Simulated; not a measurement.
Values are calculated unless marked as measured or tabulated.
Task: The einsteinium ion Es3+, 96 electrons, occupied as [Rn] 5f9.75 6f0.25 (fractional occupations, a model configuration). Code: a radial shooting solver on a logarithmic mesh with Libxc functionals. Model: Dirac Kohn-Sham, RPBE, spin-unpolarised, spherical densities, finite nucleus; open shells fill j = l - 1/2 first; Fermi nuclear charge, rms radius 5.85 fm (estimated from 0.836 A^(1/3) + 0.57 fm). Some entries of the table are withheld. Estimate them.

| orbital | occ. | eigenvalue (eV) | <1/r> (bohr^-1) | <r^2> (bohr^2) |
|---|---|---|---|---|
| 1s1/2 | 2 | -138623.0 | 140.6 | 0.0002116 |
| 2s1/2 | 2 | -26665.71 | 36.19 | 0.003075 |
| 2p1/2 | 2 | -25817.00 | 36.24 | 0.002077 |
| 2p3/2 | 4 | -20268.43 | 24.82 | 0.003233 |
| 3s1/2 | 2 | -6908.892 | 13.04 | 0.01996 |
| 3p1/2 | 2 | (1) | 12.97 | 0.01776 |
| 3p3/2 | 4 | (2) | 9.940 | 0.02379 |
| 3d3/2 | 4 | -4584.395 | 9.845 | 0.01768 |
| 3d5/2 | 6 | -4332.098 | 9.283 | 0.01926 |
| 4s1/2 | 2 | -1855.996 | 5.598 | 0.09116 |
| 4p1/2 | 2 | -1671.539 | 5.493 | 0.08996 |
| 4p3/2 | 4 | -1319.495 | 4.456 | 0.1158 |
| 4d3/2 | 4 | -1027.608 | (3) | 0.1130 |
| 4d5/2 | 6 | -964.7429 | (4) | 0.1209 |
| 4f5/2 | 6 | -580.1917 | 3.844 | 0.1100 |
| 4f7/2 | 8 | -562.8436 | 3.769 | 0.1137 |
| 5s1/2 | 2 | -448.7651 | 2.535 | 0.3746 |
| 5p1/2 | 2 | -372.9336 | 2.425 | 0.3996 |
| 5p3/2 | 4 | -282.6427 | 2.030 | 0.5145 |
| 5d3/2 | 4 | -171.3691 | 1.812 | 0.6240 |
| 5d5/2 | 6 | -157.9353 | 1.733 | 0.6712 |
| 6s1/2 | 2 | -88.4200 | 1.068 | 1.780 |
| 6p1/2 | 2 | -65.4298 | 0.9553 | 2.177 |
| 6p3/2 | 4 | -50.4722 | 0.7911 | 2.982 |
| 5f5/2 | 6 | -36.7685 | 1.237 | 1.380 |
| 5f7/2 | 3.75 | -34.8412 | 1.203 | 1.464 |
| 6f5/2 | 0.25 | -10.2878 | 0.2543 | 25.42 |
| 6f7/2 | 0 | -10.2255 | 0.2529 | 25.88 |

Result: 
(1) 3p1/2 eigenvalue (eV): -6512.553
(2) 3p3/2 eigenvalue (eV): -5209.693
(3) 4d3/2 <1/r> (bohr^-1): 4.282
(4) 4d5/2 <1/r> (bohr^-1): 4.085

The run behind this took 0.2 s of wall time on one thread (processor not recorded).
